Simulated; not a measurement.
A nudged elastic band was laid between two geometries of CH₅NOSSi (10 atoms, charge 0, multiplicity 1).

Level of theory: RKS PBE0-D4/STO-3G.

```json
{
  "movable images": "7",
  "climbing image": "yes",
  "spring": "5.0 eV/Å²",
  "optimiser": "quadratic models (default)",
  "start path": "through a guess of the saddle point",
  "force threshold": "0.03 eV/Å",
  "iteration limit": "60",
  "end points": "relaxed"
}
```

First end point:

```xyz
10
Properties=species:S:1:pos:R:3
O -1.267 -0.694 2.342
Si 0.312 -0.342 1.726
N -0.087 -0.386 -0.136
C 0.320 0.465 -1.079
S 0.635 0.031 -2.752
H -1.243 -1.691 2.543
H 0.167 1.128 1.758
H -0.300 -1.337 -0.541
H 0.561 1.484 -0.744
H 0.984 1.291 -3.114
```

Last end point:

```xyz
10
Properties=species:S:1:pos:R:3
O -1.562 -0.575 1.655
Si -0.064 0.055 1.176
N 0.815 -0.866 -0.081
C 0.306 0.542 -0.542
S -0.950 0.516 -1.830
H -1.901 -1.044 0.820
H 0.581 0.704 2.291
H 1.863 -0.759 0.055
H 1.108 1.273 -0.726
H -0.113 0.103 -2.815
```

**Question.** Which bonds break or form, and what moves?

**Answer.** Bonds formed: Si2–C4. The dihedral H8–N3–C4–H9 goes from 180 to 6°.

**Question.** Give the energies along the band, and the barrier.

**Answer.** The forces met the threshold. The highest image is number 4 of 0 to 8, 59.4 kJ/mol above the first end and 134.0 kJ/mol above the last; the last end lies 74.7 kJ/mol below the first. The profile has 2 maxima (images 1, 4) with wells between them (image 2): this band takes more than one step, which may be the mechanism or a detour left from its start path. The dihedral H8–N3–C4–H9 jumps by 130° between images 5 and 6, so the path isn't resolved there. Neighbouring images differ by up to 1.2 eV, so the band resolves the path poorly. A vibrational analysis at the climbing image gives one clearly imaginary mode, 384i cm⁻¹: a first-order saddle point. Limits of this set-up: minimal basis.

```tsv
image	path coordinate (Å)	energy (kJ/mol)	Si2–C4 (Å)	dihedral H8–N3–C4–H9 (°)
0	0.00	0.0	2.92	180
1	2.61	20.2	2.73	178
2	5.22	7.4	3.04	180
3	7.84	19.3	2.89	179
4	10.45	59.4	2.18	-159
5	11.73	-59.2	1.83	-144
6	13.01	-59.1	1.84	-14
7	14.29	-63.2	1.83	1
8	15.57	-74.7	1.82	6
```

**Question.** What is the geometry of the highest image?

**Answer.** 
```xyz
10
Properties=species:S:1:pos:R:3
O -1.534 -0.352 0.831
Si 0.071 -0.170 1.460
N 1.338 -0.764 0.170
C 0.724 0.289 -0.569
S -0.395 0.008 -1.911
H -1.880 -1.189 1.289
H 0.299 1.266 1.540
H 0.898 -1.669 -0.184
H 1.309 1.217 -0.595
H -0.747 1.313 -2.027
```

The run took 13 min on 1 thread of Arm Neoverse V1, on a shared host, peak memory 0.11 GiB.
